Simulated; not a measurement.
Relaxation path of C3H12Si2 (intended: SMILES CCC([SiH3])[SiH3]) (flat 2D drawing with 0.05 A of noise). Method: PBE0/def2-TZVP, restricted.

```xyz
17

C      2.3067     0.4431    -0.0053
C      0.5130     0.0507    -0.0151
C     -1.2252    -0.2783     0.1146
Si    -1.3320     1.4171    -0.0627
Si    -0.8111    -1.8023    -0.0112
H      2.4446    -0.6906     0.0144
H      1.9807     1.4699    -0.0348
H      3.3941     0.6880     0.0618
H      0.8883    -0.9088    -0.0375
H      0.5795     1.1989    -0.0608
H     -2.1761    -0.3863    -0.0510
H     -2.8297     1.2623    -0.0200
H      0.0087     1.8690     0.0805
H     -1.6245     2.8957    -0.0158
H     -2.2653    -2.1393     0.0743
H      0.6662    -1.8236     0.0101
H     -0.5178    -3.2655    -0.0416
```
Charge 0, spin multiplicity 1.

Energy above the end point at the optimiser's evaluations (trial steps that it rejected included):

```
evaluation | kcal/mol
        1 | ############################## 537.39
        2 | ######################### 440.81
        4 | ################### 335.32
        5 | ################ 287.84
        7 | ############ 207.29
        8 | ########## 182.41
       10 | ######### 154.34
       11 | ######## 140.33
       13 | ###### 104.84
       14 | ##### 84.64
       15 | #### 64.37
       17 | ## 34.29
       18 | # 23.85
       20 | # 9.21
       21 |  6.81
       23 |  3.23
       24 |  1.97
       26 |  0.59
       27 |  0.39
       29 |  0.19
       30 |  0.16
       31 |  0.14
       33 |  0.12
       34 |  0.10
       36 |  0.06
       37 |  0.04
       39 |  0.01
       40 |  0.00
       42 |  0.00
       43 |  0.00
```

Distances along the way (Å):

```csv
evaluation,C1–C2,C3–Si5,C2–C3
1,1.84,1.58,1.77
9,2.60,1.96,1.45
17,1.58,1.89,1.58
26,1.52,1.88,1.55
34,1.52,1.88,1.54
43,1.52,1.88,1.54
```

Outcome: the intended bonds are there; minimum (C1).
